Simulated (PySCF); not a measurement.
# Core levels of `Ic1ncc[nH]1`, C$_{3}$H$_{3}$IN$_{2}$

Structure with atom numbers: `[I:1][c:2]1[n:3][cH:4][cH:5][nH:6]1`. Each H is labelled by its parent atom.

[PySCF 2.14.0: core levels; PBE0/pcJ-1 (dyall-v2z on I), no solvent, Gaussian nuclear model, PBE0-D3(BJ)/def2-SVP geometry]

Spinor energies are not binding energies: they lack relaxation and carry the functional's self-interaction error, while the splittings of deep shells compare well with spectra.

Question: List the spinor energies −ε of I1 between 25 eV and 9 keV with their spin–orbit splittings (2c X2C, spin–orbit coupling included (SNSO)).

Answer: 
| shell | −ε (eV) | splitting (eV) |
| --- | --- | --- |
| 2s | 5126.5 |  |
| 2p1/2 | 4806.3 | 298.19 |
| 2p3/2 | 4508.1 |  |
| 3s | 1045.5 |  |
| 3p1/2 | 913.0 | 56.70 |
| 3p3/2 | 856.3 |  |
| 3d3/2 | 623.6 | 11.76 |
| 3d5/2 | 611.8 |  |
| 4s | 187.95 |  |
| 4p1/2 | 141.13 | 11.09 |
| 4p3/2 | 130.04 |  |
| 4d3/2 | 54.35 | 1.77 |
| 4d5/2 | 52.59 |  |

Question: What binding energies does ΔSCF with one localised hole give?

Answer: 
| atom | line | binding energy (eV) | −ε less binding energy (eV) | partner line (eV) |
| --- | --- | --- | --- | --- |
| I1 | 3d5/2 | 624.22 | -12.43 | 3d3/2 635.99 |
| I1 | 4d5/2 | 56.67 | -4.08 | 4d3/2 58.43 |

−ε falls short of the binding energy where the functional's self-interaction lifts the orbital by more than relaxation lowers the ion. The partner line adds the orbital splitting. Absolute values are off by a few eV, shifts between compounds are better.

Timing: the PySCF run behind this (9 atoms in its input) took 3.4 min of wall time on one thread of Arm Neoverse V1, with a peak memory of 1.4 GiB. The host was shared, so the time is rough.
